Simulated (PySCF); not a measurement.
C5H6O2, SMILES C#C[C@H]1O[C@@H](C)O1. Coordinates come from a ωB97X-D3(BJ)/def2-SVP optimisation. The structure was generated by enumeration; whether it is a known compound was not checked.

Computed equilibrium geometry at ωB97X-D3(BJ)/def2-SVP (PySCF confirms it by a frequency run) as bond lengths and angles, and its point group:
point group Cs.
Atoms: C1 C2 C3 O4 C5 C6 O7 H8 H9 H10 H11 H12 H13. Bond lengths (Å): C1–C2 1.208, C1–H8 1.077, C2–C3 1.475, C3–O4 1.418, C3–O7 1.418, C3–H9 1.108, O4–C5 1.427, C5–C6 1.506, C5–O7 1.427, C5–H10 1.108, C6–H11 1.101, C6–H12 1.101, C6–H13 1.099. Bond angles (°): C2–C1–H8 179.6, C1–C2–C3 178.6, C2–C3–O4 114.3, C2–C3–O7 114.3, C2–C3–H9 109.7, O4–C3–O7 93.0, O4–C3–H9 112.4, O7–C3–H9 112.4, C3–O4–C5 87.4, O4–C5–C6 114.2, O4–C5–O7 92.2, O4–C5–H10 111.4, C6–C5–O7 114.2, C6–C5–H10 112.0, O7–C5–H10 111.4, C5–C6–H11 109.8, C5–C6–H12 109.8, C5–C6–H13 109.7, H11–C6–H12 108.7, H11–C6–H13 109.4, H12–C6–H13 109.4, C3–O7–C5 87.4.
